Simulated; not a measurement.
Reactions of `[OH][GeH]([SiH3])[SH]`.

Calculated with an electronic-structure code (gas phase, PBE0-D4/def2-TZVP geometries, no zero-point term in ΔE). CBS: MP2 limit from def2 TZ/QZ plus the TZ coupled-cluster correction, frozen cores. DFT in def2-TZVPP. def2 core potentials past Kr. For Ge, Hf, Se outer-core shells are correlated without core-valence functions, which leaves a few kJ/mol of doubt a bond. Scalar relativity is left out up to krypton. Each species was taken in one conformer, which may not be the lowest.

```tsv
reaction	CCSD(T)/CBS(def2) (kJ/mol)
`[OH][GeH]([SiH3])[SH]` + `[NH2][AlH][SeH]` → `[SiH3][NH][AlH][SeH]` + `[OH][GeH2][SH]`	?
`[OH][GeH]([SiH3])[SH]` + `N=C[SeH]` → `N=C([SiH3])[SeH]` + `[OH][GeH2][SH]`	21
`[OH][GeH]([SiH3])[SH]` + `OC(O)(O)F` → `OC(O)(F)O[SiH3]` + `[OH][GeH2][SH]`	-67
`[OH][GeH]([SiH3])[SH]` + `C[O][Hf]([NH2])([OH])[OH]` → `C[O][Hf]([NH2])([OH])[O][SiH3]` + `[OH][GeH2][SH]`	?
`[OH][GeH]([SiH3])[SH]` + `CB(O)F` → `CB(F)O[SiH3]` + `[OH][GeH2][SH]`	-66
`[OH][GeH]([SiH3])[SH]` + `C[SiH](N)S` → `C[SiH](S)N[SiH3]` + `[OH][GeH2][SH]`	-39
```

Task: Fill in the missing values. (Best estimate.)

Result: Computed: `[OH][GeH]([SiH3])[SH]` + `[NH2][AlH][SeH]` → `[SiH3][NH][AlH][SeH]` + `[OH][GeH2][SH]`: -36.1 kJ/mol; `[OH][GeH]([SiH3])[SH]` + `C[O][Hf]([NH2])([OH])[OH]` → `C[O][Hf]([NH2])([OH])[O][SiH3]` + `[OH][GeH2][SH]`: -99.5 kJ/mol.

Largest T1 diagnostic: 0.015, for `C[O][Hf]([NH2])([OH])[OH]`.

Wall times of runs on species here (6 to 16 atoms): PBE0-D4/def2-TZVPP single point (14 runs), 1.5 to 4 s each on 2 to 4 threads, plus one NVIDIA H100 GPU for 3 of the runs; PBE0-D4/def2-TZVP vibrational analysis (8 runs), 45 s to 2.5 min each on 2 to 4 threads, plus one NVIDIA H100 GPU for 2 of the runs. They ran on various AMD EPYC, Arm Neoverse and Intel Xeon processors (where recorded). Some hosts and some GPUs were shared, and the program was a development build.
